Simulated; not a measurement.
Results of a calculation; reference values are marked as such.
Trend from Tl3+ to U3+: ionisation energy by Delta-SCF between NIST ground configurations, and size. Code: a radial shooting solver on a logarithmic mesh with Libxc functionals. Model: Dirac Kohn-Sham, PBE, spin-unpolarised, spherical densities, finite nucleus; open shells fill j = l - 1/2 first; Fermi nuclear charge, rms radius of each element as measured or else 0.836 A^(1/3) + 0.57 fm.

species       configuration  IE (eV)  NIST (eV)       kind   -e(HOMO) (eV)  outermost  <r> outermost (bohr)  r at 0.001 e/bohr^3 (bohr)
Tl3+         [Xe] 4f14 5d10   50.792      51.14       exp.  43.381 (5d5/2)      5d5/2                  1.36                        3.21
Pb3+     [Xe] 4f14 5d10 6s1   42.674     42.333       exp.  37.452 (6s1/2)      6s1/2                  2.10                        3.39
Bi3+                   [Hg]   45.372       45.4       exp.  39.954 (6s1/2)      6s1/2                  2.02                        3.46
Po3+               [Hg] 6p1   37.308         36     theory  32.351 (6p1/2)      6p1/2                  2.21                        3.61
At3+               [Hg] 6p2   39.900     39.650  semi-emp.  34.741 (6p1/2)      6p1/2                  2.12                        3.66
Rn3+               [Hg] 6p3   37.721         37     theory  32.834 (6p3/2)      6p3/2                  2.23                        3.73
Fr3+               [Hg] 6p4   40.105         39     theory  35.029 (6p3/2)      6p3/2                  2.14                        3.74
Ra3+               [Hg] 6p5   42.453         41     theory  37.192 (6p3/2)      6p3/2                  2.06                        3.73
Ac3+                   [Rn]   44.773         45  semi-emp.  39.333 (6p3/2)      6p3/2                  1.98                        3.70
Th3+               [Rn] 5f1   29.403      28.65       exp.  22.824 (5f5/2)      6p3/2                  1.93                        3.68
Pa3+               [Rn] 5f2   31.156       30.9  semi-emp.  24.398 (5f5/2)      6p3/2                  1.89                        3.65
U3+                [Rn] 5f3   32.784         37       exp.  25.846 (5f5/2)      6p3/2                  1.85                        3.61

Reference values: NIST Atomic Spectra Database (exp. = measured, semi-emp. = semi-empirical, theory = theoretical value adopted there). Spin polarisation and multiplet splitting are left out, so open shells lie too high by an amount that depends on their filling.

Beside tabulated values, note that spin-unpolarised runs miss the spin-polarisation part of the exchange energy of open shells.

Cost: 24 timed runs behind this needed 0.14 to 0.18 s of wall time each (median 0.15 s), on one thread (processor not recorded).
